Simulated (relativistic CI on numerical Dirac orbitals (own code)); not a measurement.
## Sensitivity of the levels of Mt LII to α and to the nuclear radius

Method of calculation: Dirac-Coulomb-Breit CI, separate exchange-only KLI orbitals for each configuration, derivatives by finite differences, unscaled Slater integrals, QED left out (own radial code, finite nucleus).

Configuration list (outside the closed core [Ar] 3d10 4s2): 4p6 4d10 4f12, 4p6 4d9 4f13, 4p6 4d10 4f11 5s, 4p6 4d8 4f14, 4p6 4d10 4f10 5s2, 4p5 4d10 4f13, 4p6 4d10 4f11 5p, 4p6 4d10 4f11 5d. Levels of other configurations are missing.

With x = (α/α₀)² − 1 an excitation energy changes as ω = ω₀ + qx; K = 2q/ω₀ is the relative enhancement. Terms are leading LS components, so labels can repeat. The field-shift factor is F = δν/δ⟨r²⟩ for the transition from the lowest level.

Lowest level 4p6 4d10 4f12 3H_6.

```
                 Level  ω₀ (cm⁻¹)    q (cm⁻¹)  F (GHz/fm²)
    4p6 4d10 4f12 3F_4      15896      -651.2        0.619
    4p6 4d10 4f12 1D_2      80250        3396         5.63
    4p6 4d10 4f12 3P_0     184968       11130         14.9
    4p6 4d10 4f12 3H_5     255715      242100         79.8
    4p6 4d10 4f12 1G_4     276611      243100         81.2
    4p6 4d10 4f12 3F_3     282513      244500         81.8
    4p6 4d10 4f12 3P_2     339207      245700         85.9
    4p6 4d10 4f12 1I_6     351717      234900         84.4
    4p6 4d10 4f12 3P_1     377758      247200         88.4
    4p6 4d10 4f12 3H_4     529848      486200          161
    4p6 4d10 4f12 1D_2     584556      484700          164
    4p6 4d10 4f12 1S_0     717824      482000          173
4p6 4d10 4f11 5s 5I°_8    3318624  -4.554e+06        27100
```

At this charge energies of transitions that change n are usually good to better than 1 %, and those within a shell (Δn = 0) to a few per cent.

**Question.** Which transition from the lowest level has the largest |K|?

**Answer.** 4p6 4d10 4f11 5s 5I°_8 at 3318624 cm⁻¹, K = -2.74.
